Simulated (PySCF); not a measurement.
The aim was a calculation of NP, triplet (typed; the unrestricted solution is spin-contaminated), at a GFN2-xTB geometry (a higher spin typed on purpose: for a closed-shell molecule this is an excited state) with HF/6-31G, IEF-PCM(water) run with PySCF.

Input for PySCF:
```python
from pyscf import gto, scf, solvent

mol = gto.Mole()
mol.atom = '''
    N    -0.000000   -0.000000   -1.042109
    P     0.000000    0.000000    0.486318
'''
mol.basis = '6-31g'
mol.charge = 0
mol.spin = 2
mol.verbose = 3
mol.build()

mf = scf.UHF(mol)
mf = mf.PCM()
mf.with_solvent.method = 'IEFPCM-SMD'
mf.with_solvent.eps = 78.3553
mf.kernel()
```

It wrote (shortened):

```
WARN: PCM is an experimental feature. It is still in testing.
Features and APIs may be changed in the future.

Traceback (most recent call last):
  File "input.py", line 18, in <module>
  File "<string>", line 2, in kernel
  File "site-packages/pyscf/scf/hf.py", line 2099, in scf
  File "site-packages/pyscf/scf/hf.py", line 132, in kernel
  File "site-packages/pyscf/solvent/_attach_solvent.py", line 88, in get_veff
  File "site-packages/pyscf/solvent/ddcosmo.py", line 764, in kernel
  File "site-packages/pyscf/solvent/pcm.py", line 470, in _get_vind
  File "site-packages/pyscf/solvent/pcm.py", line 445, in build
RuntimeError: Unknown implicit solvent model: IEFPCM-SMD
```

Task: What went wrong, and how is it mended?

Result: The model's name is misspelt. The run stops with an error: `RuntimeError: Unknown implicit solvent model: IEFPCM-SMD`. Mend: 'IEF-PCM'.
```diff
 mf = mf.PCM()
-mf.with_solvent.method = 'IEFPCM-SMD'
+mf.with_solvent.method = 'IEF-PCM'
 mf.with_solvent.eps = 78.3553
```
The mended run converges to -394.94895 Eh.
